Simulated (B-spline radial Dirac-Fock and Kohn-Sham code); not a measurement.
# Levels of muonic ²¹⁰Rn

Nucleus: ²¹⁰Rn, Fermi distribution (skin thickness 2.3 fm), rms radius 5.5813 fm (measured, Angeli and Marinova 2013).

The run's input, task.json:

```json
{"items": [{
  "Z": 86,
  "q": 0,
  "cfg": [[1, 0, 2], [2, 0, 2], [2, 1, 6], [3, 0, 2], [3, 1, 6], [3, 2, 10], [4, 0, 2], [4, 1, 6], [4, 2, 10], [4, 3, 14], [5, 0, 2], [5, 1, 6], [5, 2, 10], [6, 0, 2], [6, 1, 6]],
  "A": 210,
  "rrms": 5.5813,
  "do": "muonic",
  "nuclei": [[210, 209.989689, 5.5813, "measured", "fermi"]]
}]}
```

Run with: `python xray2_run.py task.json out`

Model: the Dirac equation of a negative muon with reduced mass in the field of a spherical finite nucleus, with the Uehling potential to all orders; nuclear polarisation, deformation, hyperfine structure, self-energy, higher-order vacuum polarisation, relativistic recoil and electron screening are left out. Program: a radial finite-basis atomic code.

```tsv
level	binding (keV)	point nucleus, no QED (keV)	vacuum polarisation (keV)	⟨r⟩ (fm)
1s1/2	11280	23380	70.949	8.1
2s1/2	3898	6018	21.083	23.5
2p1/2	5267	6018	35.618	14.8
2p3/2	5061	5334	32.856	15.5
3s1/2	1922	2595	8.307	48.0
3p1/2	2345	2595	11.967	36.6
3p3/2	2293	2391	11.396	37.5
3d3/2	2397	2391	11.984	29.6
3d5/2	2345	2336	11.183	30.6
4d3/2	1343	1342	5.209	60.0
4d5/2	1322	1319	4.909	61.1
4f5/2	1323	1319	4.330	52.1
4f7/2	1312	1308	4.196	52.9
5f5/2	846.3	844.1	2.184	91.6
5f7/2	840.6	838.5	2.120	92.4
5g7/2	840.3	838.5	1.837	80.6
5g9/2	836.9	835.1	1.807	81.1
6g7/2	583.5	582.5	1.017	129.2
6g9/2	581.5	580.5	1.000	129.8
6h9/2	581.4	580.5	0.851	114.9
6h11/2	580.1	579.2	0.843	115.4
```

Problem. By how much does the finite nuclear size lower the 1s binding energy?

Solution. By 12170 keV, 52.05 % of the point-nucleus value (point value plus vacuum polarisation less the binding energy). The 1s orbit has ⟨r⟩ = 8.1 fm.

Values without a named source are computed, but for edge energies of neutral atoms, which are taken from tables.
